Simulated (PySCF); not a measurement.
A side-by-side comparison of computed properties.

First species: C5H11N3Si.
Atom-mapped SMILES: `[CH3:1]/[N:2]=[CH:3]\[CH2:4][NH:5][CH2:6][SiH2:7][C:8]#[N:9]` (hydrogens: H10, H11, H12 on C1; H13 on C3; H14, H15 on C4; H16 on N5; H17, H18 on C6; H19, H20 on Si7)

Second species: C8H11O2P.
SMILES: `C1CP(CCC1=O)(C#CC)=O`

Levels: PBE0/pcSseg-1 for HOMO energy, LUMO energy and HOMO–LUMO gap. Geometries: GFN2-xTB. All species are isolated and taken at one optimised geometry, non-relativistic unless stated; the electronic structure was computed with PySCF and density fitting.

The conformers computed, where there is a choice (atom-mapped SMILES and torsion angles):
- `[CH3:1]/[N:2]=[CH:3]\[CH2:4][NH:5][CH2:6][SiH2:7][C:8]#[N:9]`: N2–C3–C4–N5 169°, C3–C4–N5–C6 -69°, C4–N5–C6–Si7 -170°, N5–C6–Si7–C8 62°

The conformers of `CC#CP1(=O)CCC(=O)CC1` aren't listed.

| property | column X | column Y |
| --- | --- | --- |
| HOMO energy | -6.56 eV | -7.29 eV |
| LUMO energy | -0.44 eV | -0.67 eV |
| HOMO–LUMO gap | 6.12 eV | 6.62 eV |

Task: Which column belongs to which species?

Result: Column X is the first species and column Y the second. The first has 20 atoms and 76 electrons, the second 22 and 90.

Task: How does each property change from the first species to the second?

Result: HOMO energy -0.73 eV; LUMO energy -0.23 eV; HOMO–LUMO gap +0.50 eV.

Of two timed runs behind this (PBE0/pcSseg-1 NMR shielding; inputs of 20 to 22 atoms), the shorter needed 55 s of wall time and the longer 3 min, on one thread of Arm Neoverse V1 (where recorded). Some hosts were shared, so the times are rough.
